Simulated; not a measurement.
Es+, configuration [Rn] 5f11 7s1 (the NIST ground configuration). All-electron calculation, scalar-relativistic Kohn-Sham, LDA (Slater exchange, Perdew-Wang correlation), spin-unpolarised, spherical densities, finite nucleus; Fermi nuclear charge, rms radius 5.85 fm (estimated from 0.836 A^(1/3) + 0.57 fm); hard spherical wall at 3.5 bohr. Program: a radial shooting solver on a logarithmic mesh with Libxc functionals.

Local quantities along the radius. ELF = 1/(1 + alpha^2) is the electron localisation function; alpha = (tau - tau_W)/tau_unif compares the Pauli kinetic energy density with that of the uniform gas. tau is taken from the large components.

```
   r/bohr * ELF (the largest magnitude, 1, reaches the edge; | marks zero)
 0.001025 |                                                      *
 0.001356 |                                                      *
 0.001794 |                                                      *
 0.002374 |                                                      *
 0.003141 |                                                      *
 0.004156 |                                                      *
 0.005499 |                                                     *
 0.007276 |                                                   *
 0.009626 |                                          *
  0.01274 |                          *
  0.01685 |                  *
  0.02248 |                        *
  0.02974 |                                     *
  0.03935 |                                        *
  0.05207 |                            *
  0.06889 |                  *
  0.09115 |                               *
   0.1206 |                                     *
   0.1596 |                     *
   0.2111 |                       *
   0.2794 |                                      *
   0.3696 |                           *
   0.4891 |                 *
   0.6523 |                                  *
   0.8631 |                           *
    1.142 |                        *
    1.511 |                          *
    1.999 |                    *
    2.645 |                *
```

On this mesh the ELF has minima near r = 0.017, 0.069, 0.18, 0.43 bohr, which separate the shells, and maxima near 0.034 (0.74), 0.12 (0.69), 0.28 (0.71), 0.65 (0.63), 1.5 (0.49).

Self-consistent cycle (total energy in hartree, residual of the potential): 1: -33766.55780, 2e+01; 2: -33777.87484, 9e+00; 3: -33777.93072, 2e+00; 4: -33777.20033, 2e-01; 5: -33777.19778, 3e-01; 6: -33777.21101, 3e-02; 7: -33777.21230, 5e-03; 8: -33777.21232, 3e-04; 9: -33777.21233, 2e-04; 10: -33777.21233, 9e-05; 11: -33777.21233, 5e-06; 12: -33777.21233, 5e-08; 13: -33777.21233, 3e-08; 14: -33777.21233, 3e-09.

The calculation behind this took 0.23 s of wall time on one thread (processor not recorded).
